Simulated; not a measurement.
The caesium ion Cs4+, configuration [Kr] 4d10 5s2 5p2 4f1 (not the ground configuration).

Method: Dirac Kohn-Sham, HCTH/407, spin-unpolarised, spherical densities, finite nucleus; open shells fill j = l - 1/2 first; Fermi nuclear charge, rms radius 4.8041 fm; computed with a radial shooting solver on a logarithmic mesh with Libxc functionals.

Energy parts (hartree):
total: -7790.1561
kinetic: 8294.5178
electron-nucleus: -18866.6215
Hartree: 2978.4087
exchange-correlation: -196.4611

Orbitals (lengths in bohr, moments of r in powers of bohr):
| orbital | occ. | eigenvalue (hartree) | <r^2> |
|---|---|---|---|
| 1s1/2 | 2 | -1315.662 | 0.0009259 |
| 2s1/2 | 2 | -207.8459 | 0.01477 |
| 2p1/2 | 2 | -195.7379 | 0.01088 |
| 2p3/2 | 4 | -182.7903 | 0.01215 |
| 3s1/2 | 2 | -44.42453 | 0.1020 |
| 3p1/2 | 2 | -39.35207 | 0.09664 |
| 3p3/2 | 4 | -36.86425 | 0.1045 |
| 3d3/2 | 4 | -27.93670 | 0.08671 |
| 3d5/2 | 6 | -27.40672 | 0.08895 |
| 4s1/2 | 2 | -9.57980 | 0.5446 |
| 4p1/2 | 2 | -7.75513 | 0.5901 |
| 4p3/2 | 4 | -7.24829 | 0.6358 |
| 4d3/2 | 4 | -4.27395 | 0.7967 |
| 4d5/2 | 6 | -4.18948 | 0.8162 |
| 4f5/2 | 1 | -1.07126 | 2.664 |
| 4f7/2 | 0 | -1.06582 | 2.702 |
| 5s1/2 | 2 | -2.37879 | 3.045 |
| 5p1/2 | 2 | -1.88743 | 3.757 |
| 5p3/2 | 0 | -1.80977 | 4.021 |
| 5d3/2 | 0 | -1.12773 | 6.774 |
| 5d5/2 | 0 | -1.11809 | 6.892 |
| 6s1/2 | 0 | -0.98060 | 12.64 |

The highest occupied level is 4f5/2 at -29.150 eV. The configuration is held as typed, so some empty levels lie below it. The density falls to 0.001 e/bohr^3 at r = 3.41 bohr.

Cost: the run behind this took 0.12 s of wall time on one thread (processor not recorded).
